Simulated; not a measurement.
Results of a calculation; reference values are marked as such.
Species: Ac. Configuration: [Rn] 6d1 7s2 (the NIST ground configuration). Level of theory: Dirac Kohn-Sham, LDA (Slater exchange, Perdew-Wang correlation), spin-unpolarised, spherical densities, point nucleus; open shells fill j = l - 1/2 first (a radial shooting solver on a logarithmic mesh with Libxc functionals).

Radial electron density D(r) = 4 pi r^2 rho(r):

```
   r/bohr * D(r) (the largest magnitude, 171, reaches the edge; | marks zero)
 0.000662 |   *
0.0009117 |     *
 0.001256 |       *
 0.001729 |            *
   0.0024 |                 *
 0.003305 |                         *
 0.004552 |                                *
 0.006268 |                                       *
 0.008633 |                                           *
  0.01189 |                                          *
  0.01637 |                                      *
  0.02255 |                                       *
   0.0313 |                                               *
   0.0431 |                                                      *
  0.05936 |                                                 *
  0.08174 |                                           *
   0.1126 |                                                   *
    0.155 |                                             *
   0.2135 |                               *
    0.294 |                                    *
   0.4081 |                          *
    0.562 |             *
    0.774 |         *
    1.066 |     *
    1.468 |  *
    2.021 | *
    2.784 |*
    3.834 *
    5.322 *
    7.329 *
    10.09 *
     13.9 *
```

D(r) has 4 maxima, at r = 0.00935, 0.0441, 0.123, 0.308 bohr, and minima at 0.0189, 0.0779, 0.220 bohr, inside which lie 2.05, 10.93, 30.20 electrons.

Run time: the calculation behind this needed 0.26 s of wall time on one thread (processor not recorded).
